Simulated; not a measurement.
A set of 12 reactions (group exchange), with CCSD(T)/CBS values in kJ/mol:

```
                                                                    reaction     ΔE
                     `[SeH][SiH2]Br` + `C=COC` → `CO/C=C\[SeH]` + `[SiH3]Br`  114.9
                           `COCOC` + `[F][AlH2]` → `CO[CH2][AlH][F]` + CH₃OH  -11.3
               `C=C[Se][GeH3]` + `O[SiH2]I` → `C=C[SiH](O)I` + `[GeH3][SeH]`  -49.3
                               `BC(B)[SiH3]` + `C#C` → `BC([SiH3])C#C` + BH₃   64.0
     `B[C](=C)[AlH][F]` + `[OH][AlH2]` → `[BH2][AlH][OH]` + `C=[CH][AlH][F]`   49.5
`BN(CC)[SiH2]Cl` + `[NH2][InH][Cl]` → `C[CH2][In]([NH2])[Cl]` + `BN[SiH2]Cl`  -47.2
                         `O=C=C[TeH]` + `O[SiH3]` → `O[SiH2][TeH]` + `C=C=O`  -87.7
            `[SiH3][CH2][AlH][Br]` + `CCl` → `[SiH3][CH2][AlH][CH2]Cl` + HBr  164.4
                               `CC/C=C/CC` + `CC#CCC` → `CCC#CCCC` + `C=CCC`    8.0
                       `OB(O)OC[SiH3]` + `C=CCS` → `[SiH3]CS` + `C=CCOB(O)O`  -32.8
        `[F][Ge]([F])([F])[SeH]` + `NBO` → `NB(O)[SeH]` + `[F][GeH]([F])[F]`   13.1
        `C[CH](F)[AlH2]` + `Cl[SiH2][ZnH]` → `[AlH2][SiH2][ZnH]` + `CC(F)Cl`   81.2
```

Calculated with an electronic-structure code (gas phase, PBE0-D4/def2-TZVP geometries, no zero-point term in ΔE). CBS: MP2 limit from def2 TZ/QZ plus the TZ coupled-cluster correction, frozen cores. This one scheme is used for every species. Double bonds are as drawn, so ΔE can hold a change between cis and trans. Functionals use def2-TZVPP. B3LYP here is the variant with VWN-RPA as its local correlation; programs differ in this. def2 core potentials past Kr. For Br, Ge, I, In, Se, Te outer-core shells are correlated without core-valence functions, which leaves a few kJ/mol of doubt a bond. Scalar relativity is left out up to krypton. Each species was taken in one conformer, which may not be the lowest. Close contacts that the SMILES don't draw, and that count in the energies: Cl···Al 2.48 Å in `[SiH3][CH2][AlH][CH2]Cl`.

(1) Give the mean, mean absolute and largest difference (level minus CCSD(T)/CBS, kJ/mol) for: PBE-D4, r2SCAN-D4, PBE0-D4, ωB97X-V, ωB97M-V, PBE, B3LYP, HF/def2-TZVPP, MP2/def2-TZVPP, SCS-MP2/def2-TZVPP, MP2/def2-QZVPP, SCS-MP2/def2-QZVPP, HF/CBS(def2), MP2/CBS(def2). (Estimate.)

The largest T1 diagnostic in the set is 0.016, for `C=C=O` (customary mark 0.02).

CCSD(T)/CBS is a level of theory with its own doubt, and the functionals carry their triple-zeta basis error, so these figures describe this set and don't rank the functionals.

Results:

(1) The calculation gave: 
```csv
level,mean,mean absolute,largest
PBE-D4,-1.3,5.8,-17.5
r2SCAN-D4,-0.1,3.3,-8.8
PBE0-D4,-0.9,3.6,-12.6
ωB97X-V,0.7,3.0,11.3
ωB97M-V,1.2,3.2,8.9
PBE,-1.4,5.7,-17.5
B3LYP,0.6,3.4,-8.2
HF/def2-TZVPP,2.9,9.0,25.9
MP2/def2-TZVPP,1.0,3.2,9.0
SCS-MP2/def2-TZVPP,1.4,4.7,-9.8
MP2/def2-QZVPP,1.2,3.2,9.2
SCS-MP2/def2-QZVPP,1.5,4.2,9.2
HF/CBS(def2),3.1,9.2,25.4
MP2/CBS(def2),1.3,3.7,9.1
```

Wall-clock times of runs on species here (2 to 19 atoms): PBE-D4/def2-TZVPP single point (48 runs), 0.4 to 18 s each on 2 to 4 threads, plus one NVIDIA H100 GPU for 6 of the runs; r2SCAN-D4/def2-TZVPP single point (48 runs), 0.65 to 25 s each on 2 to 4 threads, plus one NVIDIA H100 GPU for 6 of the runs; wB97X-V/def2-TZVPP single point (48 runs), 0.85 to 23 s each on 2 to 4 threads, plus one NVIDIA H100 GPU for 6 of the runs; MP2/def2-QZVPP single point (36 runs), 3 to 32 s each on 2 to 4 threads, plus one NVIDIA H100 GPU for 6 of the runs; CCSD(T)/def2-QZVPP single point (10 runs), 4.2 to 89 s each on 2 to 4 threads, plus one NVIDIA H100 GPU for one of the runs; PBE0-D4/def2-TZVP vibrational analysis (37 runs), 3 s to 3.2 min each on 2 to 4 threads. They ran on various AMD EPYC, Arm Neoverse and Intel Xeon processors (where recorded). Some hosts and some GPUs were shared, so the times are rough. The program was a development build.
